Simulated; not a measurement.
Gas-phase electronic energies from the program, PBE0-D4/def2-TZVP geometries. CCSD(T)/CBS adds triple-zeta CCSD(T) − MP2 to the extrapolated MP2 energy (def2 sets, frozen cores). This one scheme is used for every species. Functionals use def2-TZVPP. Each species was taken in one conformer, which may not be the lowest.

`BBO[SiH](C)F` + NH₃ → `BBN` + `C[SiH](O)F`  (ligand exchange at a B–O bond)

| level | ΔE (kJ/mol) |
| --- | --- |
| LC-ωPBE | -13.6 |
| MP2/def2-QZVPP | -6.6 |

(1) What does CCSD(T)/CBS give? (Best estimate.)

Largest T1 diagnostic among the species: 0.013.

Results:

(1) The calculation gave: -5.3 kJ/mol. The listed levels differ from it by -8.3, -1.3 kJ/mol.

Leaving LDA and LC-ωPBE aside and taking each functional with its dispersion term where it has one, the values, not all of them listed here, spread over 12.1 kJ/mol, from PBE-D4 to BHLYP-D4. LDA lies −5.3 kJ/mol from PBE without D4. The D4 term adds +3.4 kJ/mol with B3LYP and +2.2 kJ/mol with PBE0; it sums over pairs of atoms, weighted by their polarisabilities, and B3LYP, whose exchange is more repulsive, gets the larger term. From BLYP to BHLYP (50 % exact exchange), in def2-TZVPP and without D4, ΔE moves by +5.6 kJ/mol.

B3LYP here is the variant with VWN-RPA as its local correlation; programs differ in this.

CCSD(T)/CBS has its own doubt, a few kJ/mol and more with outer-core shells, so smaller differences from it don't rank the levels.

Wall times of runs on species here (4 to 13 atoms): LC-wPBE/def2-TZVPP single point (3 runs), 0.75 to 4.7 s each; BHLYP-D4/def2-TZVPP single point (4 runs), 0.97 to 6 s each; MP2/def2-QZVPP single point (3 runs), 10 to 36 s each; PBE0-D4/def2-TZVP vibrational analysis (4 runs), 7.5 s to 3.7 min each. They ran on 2 to 4 threads of AMD EPYC 7R13 or Arm Neoverse V1 (where recorded). Some hosts were shared, and the program was a development build.
